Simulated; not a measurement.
Basis sets compared for Pt(S2CMe)2 (C4H6PtS4). The state is a singlet with charge 0. Geometry PBE0-D4/def2-SVP. The program on 4 threads of Intel Xeon Platinum 8175M on a shared host; times are rough, and most runs start from earlier orbitals.

Cartesian coordinates in Å:
```
Pt 0.001 0.011 -0.057
S 2.269 0.650 0.117
C 2.652 -0.970 -0.169
C 4.042 -1.494 -0.176
S 1.289 -1.940 -0.400
H 4.124 -2.376 -0.827
H 4.751 -0.719 -0.499
H 4.319 -1.801 0.847
S -2.266 -0.629 -0.228
C -2.650 0.986 0.088
C -4.043 1.487 0.216
S -1.286 1.961 0.290
H -4.100 2.554 -0.044
H -4.727 0.907 -0.420
H -4.374 1.374 1.262
```

In the def2 sets Pt takes a core potential; there is no spin–orbit coupling.

Binding counts from free atoms (Pt triplet, S triplet, C triplet, H doublet) in the same basis, without a counterpoise term.

```csv
level,functions,energy (Eh),HOMO (eV),LUMO (eV),binding per atom (eV),wall time
PBE-D4/def2-SVP,190,-1866.8515,-4.91,-3.21,4.27,3.1 s
PBE0-D4/def2-SVP,190,-1866.9259,-6.13,-2.53,4.14,4.7 s
```

(1) Estimate the rows for PBE-D4/def2-TZVP, PBE0-D4/def2-TZVP.

## Answers

(1) 
```
            level  functions  energy (Eh)  HOMO (eV)  LUMO (eV)  binding per atom (eV)  wall time
 PBE-D4/def2-TZVP        348   -1867.5966      -4.99      -3.31                   4.28      6.5 s
PBE0-D4/def2-TZVP        348   -1867.6651      -6.17      -2.58                   4.15       14 s
```
